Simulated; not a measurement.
Computed with an electronic-structure code on PBE0-D4/def2-TZVP structures; ΔE is electronic, products minus reactants. CCSD(T)/CBS is the MP2 limit (def2-TZVPP, def2-QZVPP) plus CCSD(T) − MP2 in def2-TZVPP, frozen cores. This one scheme is used for every species. Functionals use def2-TZVPP. B3LYP here is the variant with VWN-RPA as its local correlation; programs differ in this. Each species was taken in one conformer, which may not be the lowest.

Reaction (isomerisation): `OBSCO` → `COB(O)S`

`OBSCO`:

```xyz
10

O     0.496    1.683   -0.336
B    -0.717    1.385    0.187
S    -1.087   -0.275    0.770
C     0.425   -1.201    0.323
O     0.451   -1.637   -0.999
H     0.576    2.602   -0.598
H    -1.582    2.206    0.309
H     1.284   -0.547    0.463
H     0.475   -2.028    1.039
H    -0.321   -2.187   -1.158
```

`COB(O)S`:

Cartesian coordinates in Å:
```
C 0.318 1.253 -0.947
O -0.389 0.753 0.168
B -0.273 -0.536 0.580
O -0.982 -0.958 1.662
S 0.816 -1.713 -0.294
H 0.043 0.715 -1.860
H 1.398 1.170 -0.797
H 0.055 2.304 -1.062
H -1.515 -0.247 2.031
H 0.528 -2.741 0.518
```

```
  level  ΔE (eV)
ωB97X-V    -1.66
  B3LYP    -1.67
```

(1) What does CCSD(T)/CBS give? (Estimate.)

Largest T1 diagnostic among the species: 0.013.

## Answers

(1) Computed: -1.66 eV. The listed levels differ from it by 0.00, -0.01 eV.

From PBE to PBE0 (25 % exact exchange), in def2-TZVPP and without D4, ΔE moves by −0.08 eV. In def2-TZVPP, CCSD(T) changes the Hartree–Fock value by +0.14 eV (the triples alone add +0.03 eV) and MP2 changes it by +0.14 eV.

CCSD(T)/CBS has its own doubt, a few kJ/mol and more with outer-core shells, so smaller differences from it don't rank the levels.

Wall times of runs on species here (10 atoms): PBE0-D4/def2-TZVPP single point (2 runs), 2.5 to 4.3 s each on 2 to 4 threads; MP2/def2-QZVPP single point, 17 s on 4 threads; CCSD(T)/def2-QZVPP single point, 25 s on one NVIDIA H100 GPU, with 2 threads; CCSD(T)/def2-TZVPP single point (2 runs), 12 to 92 s each on 2 to 4 threads, plus one NVIDIA H100 GPU for one of the runs. They ran on AMD EPYC 7R13 or Arm Neoverse V2. The hosts and some GPUs were shared with other jobs. The program was a development build.
